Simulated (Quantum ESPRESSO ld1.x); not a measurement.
The numbers below are computed, except where a source is named.
Ta34+, configuration [Kr] 4d3. Code: ld1.x of Quantum ESPRESSO 7.5. Model: non-relativistic Kohn-Sham, LDA (Slater exchange, Perdew-Zunger correlation), spin-unpolarised, spherical densities, point nucleus; relativity is left out, which matters for an element this heavy.

Unscreened Slater integrals over Kohn-Sham orbitals (cm^-1).

integral     value
F0(4d,4d)   452590
F2(4d,4d)   231610
F4(4d,4d)   157920
F0(4d,4p)   446670
F2(4d,4p)   229570
G1(4d,4p)   281210
G3(4d,4p)   181460
F0(4d,4s)   445300
G2(4d,4s)   216060
F0(4d,3d)   580490
F2(4d,3d)   169810
F4(4d,3d)    85023
G0(4d,3d)    53481
G2(4d,3d)    68233
G4(4d,3d)    53909
F0(4p,4p)   442340
F2(4p,4p)   231680
F0(4p,4s)   441040
G1(4p,4s)   298060
F0(4p,3d)   563420
F2(4p,3d)   157090
G1(4p,3d)    50790
G3(4p,3d)    51025
F0(4s,4s)   440010
F0(4s,3d)   557990
G2(4s,3d)    48515
F0(3d,3d)  1076300
F2(3d,3d)   551640
F4(3d,3d)   355640

Derived for the open shells (J is the average intra-shell exchange parameter used in DFT+U). 4d: Racah B = F2/49 - 5 F4/441 = 2936 cm^-1, C = 35 F4/441 = 12530 cm^-1, C/B = 4.27, F4/F2 = 0.682, J = (F2 + F4)/14 = 27820 cm^-1.

Time and hardware: the calculation behind this needed 0.57 s on one thread (processor not recorded).
